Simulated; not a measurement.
Values are calculated unless marked as measured or tabulated.
Neutral darmstadtium inside a hard spherical wall (all orbitals vanish at R), configuration held at [Rn] 5f14 6d9 7s1 and not refilled when levels cross. Level of theory: scalar-relativistic Kohn-Sham, LDA (Slater exchange, Perdew-Wang correlation), spin-polarised, spherical densities, finite nucleus; open shells are filled with parallel spins first (spin-orbit coupling, left out, can overturn this in heavy ions); Fermi nuclear charge, rms radius 6.05 fm (estimated from 0.836 A^(1/3) + 0.57 fm) (a radial shooting solver on a logarithmic mesh with Libxc functionals). Eigenvalues in eV for spin up, with the zero of energy where the potential of the charges vanishes at infinity; a dash marks a level that is unbound or too diffuse for the functional's potential to be trusted. A positive occupied level is held by the wall or, in an anion where self-interaction has pushed it up, behind a barrier. The pressure on the wall is -dE/dV.

| R (bohr) | E (hartree) | kinetic (hartree) | e(5f) | e(6p) | e(7s) | e(6d) | e(7p, empty) | e(7d, empty) | pressure (GPa) |
|---|---|---|---|---|---|---|---|---|---|
| free | -44653.2519 | 58150.424 | -55.893 | -53.215 | -8.614 | -6.297 | -1.140 | - | 0 |
| 20 | -44653.2519 | 58150.424 | -55.893 | -53.215 | -8.614 | -6.297 | -1.140 | 0.963 | < 0.0001 |
| 10 | -44653.2518 | 58150.425 | -55.886 | -53.208 | -8.609 | -6.292 | -1.032 | 3.063 | 0.00214 |
| 7 | -44653.2472 | 58150.468 | -55.654 | -52.984 | -8.429 | -6.094 | -0.227 | 6.770 | 0.325 |
| 6 | -44653.2317 | 58150.587 | -55.154 | -52.506 | -8.021 | -5.673 | 0.896 | 10.119 | 1.93 |
| 5 | -44653.1621 | 58151.034 | -53.667 | -51.112 | -6.707 | -4.429 | 3.747 | 16.888 | 12.7 |
| 4 | -44652.8249 | 58152.820 | -49.303 | -47.149 | -2.234 | -0.686 | 11.978 | 32.728 | 101 |
| 2.5 | -44646.8953 | 58178.459 | -20.616 | -22.292 | 44.381 | 29.210 | 83.902 | 135.84 | 5010 |
| 2 | -44633.1524 | 58234.552 | 12.751 | 10.087 | 122.98 | 73.140 | 189.50 | 265.88 | 29600 |
| 1.5 | -44570.8726 | 58469.721 | 100.43 | 120.36 | 383.13 | 219.09 | 506.50 | 626.17 | 271000 |

Timing: 10 timed runs behind this took 0.41 to 0.52 s of wall time each (median 0.46 s), on one thread (processor not recorded).
